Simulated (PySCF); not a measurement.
Job file and geometry (Å, from GFN2-xTB) of an NMR shielding run on `CC1=C[C@@H](Cl)[Ge@@H]([F])[CH2]1`, C₅H₈ClFGe, GIAO PBE0/pcSseg-1 NMR shielding, non-relativistic, gas phase (PySCF 2.14.0, density-fitted response routines); density fitting, a coarse starting grid and PySCF grid level 2 are the driver's defaults:

```
$ OMP_NUM_THREADS=1 python probes_run.py task.json out

{"job": {"kind": "nmr", "xc": "PBE0", "basis": "pcSseg-1"}, "charge": 0, "multiplicity": 1}
C      2.179858     0.445670     0.488021
C      0.735451     0.223422     0.181029
C     -0.221582     1.106167     0.463597
C     -1.634378     0.821318     0.104270
Cl    -2.005117     1.569816    -1.491147
Ge    -1.595587    -1.169646    -0.194381
F     -2.434629    -1.647551    -1.662388
C      0.373877    -1.078222    -0.480117
H      2.761374     0.447950    -0.433563
H      2.559737    -0.359093     1.116806
H      2.330273     1.392720     0.999286
H      0.005581     2.060687     0.914829
H     -2.347883     1.244153     0.806124
H     -2.244464    -2.116824     0.805741
H      0.571857    -1.027754    -1.553461
H      0.958033    -1.903868    -0.076057
```

**Question.** Write the output of this run.

**Answer.** 
```
coarse grid: 64712 points
cycle   1  E = -2831.2650796480  dE =  2.461e-01  |g| = 1.095e+00  |ddm| = 3.867e+00
cycle   2  E = -2831.0890001502  dE =  1.761e-01  |g| = 1.518e+00  |ddm| = 1.712e+00
cycle   3  E = -2831.3927135307  dE = -3.037e-01  |g| = 2.482e-01  |ddm| = 1.183e+00
cycle   4  E = -2831.4016755554  dE = -8.962e-03  |g| = 7.164e-02  |ddm| = 2.161e-01
cycle   5  E = -2831.4024036147  dE = -7.281e-04  |g| = 1.456e-02  |ddm| = 6.643e-02
cycle   6  E = -2831.4024484614  dE = -4.485e-05  |g| = 5.821e-03  |ddm| = 1.941e-02
cycle   7  E = -2831.4024558901  dE = -7.429e-06  |g| = 1.984e-03  |ddm| = 7.027e-03
final grid: 135408 points
cycle   8  E = -2831.4024388924  dE =  1.932e-06  |g| = 3.439e-03  |ddm| = 5.656e-03
cycle   9  E = -2831.4024315544  dE =  7.338e-06  |g| = 6.364e-03  |ddm| = 9.188e-03
cycle  10  E = -2831.4024418885  dE = -1.033e-05  |g| = 3.181e-04  |ddm| = 5.915e-03
cycle  11  E = -2831.4024419104  dE = -2.183e-08  |g| = 6.002e-05  |ddm| = 3.439e-04
cycle  12  E = -2831.4024419110  dE = -6.712e-10  |g| = 1.133e-05  |ddm| = 5.977e-05
converged SCF energy = -2831.4024419110

GIAO shielding tensors (ppm)
atom      isotropic    diamagn.    paramagn.     s11        s22        s33       span
  0 C      160.621     244.453     -83.832    144.375    149.641    187.846     43.471
  1 C       33.664     261.028    -227.364    -76.789     30.663    147.118    223.907
  2 C       52.800     253.329    -200.529    -49.751     74.035    134.117    183.868
  3 C      133.642     251.623    -117.980    113.189    133.803    153.935     40.746
  4 Cl     789.070    1146.771    -357.701    513.366    797.670   1056.173    542.807
  5 Ge    1256.414    2752.982   -1496.568   1135.819   1252.625   1380.797    244.978
  6 F      379.392     473.829     -94.437    345.095    380.067    413.015     67.920
  7 C      161.684     250.986     -89.302    145.506    155.323    184.222     38.716
  8 H       29.657      27.847       1.810     25.814     27.649     35.508      9.694
  9 H       29.921      28.219       1.701     25.691     28.287     35.784     10.092
 10 H       29.642      28.963       0.679     25.038     28.448     35.440     10.401
 11 H       25.437      32.942      -7.504     22.764     25.642     27.906      5.142
 12 H       27.474      30.632      -3.159     22.440     26.037     33.945     11.505
 13 H       25.498      27.104      -1.607     18.859     20.283     37.351     18.492
 14 H       29.423      29.431      -0.008     25.279     27.576     35.413     10.134
 15 H       30.053      30.491      -0.438     24.828     29.045     36.285     11.457
```

Relativistic effects, spin–orbit coupling among them, are left out; they matter for Ge and for the light atoms bonded to it.

Size and cost of the density-fitted run: 207 basis functions, 55 s wall time on 1 thread of an Arm Neoverse V1, shared host; peak memory 0.87 GiB.
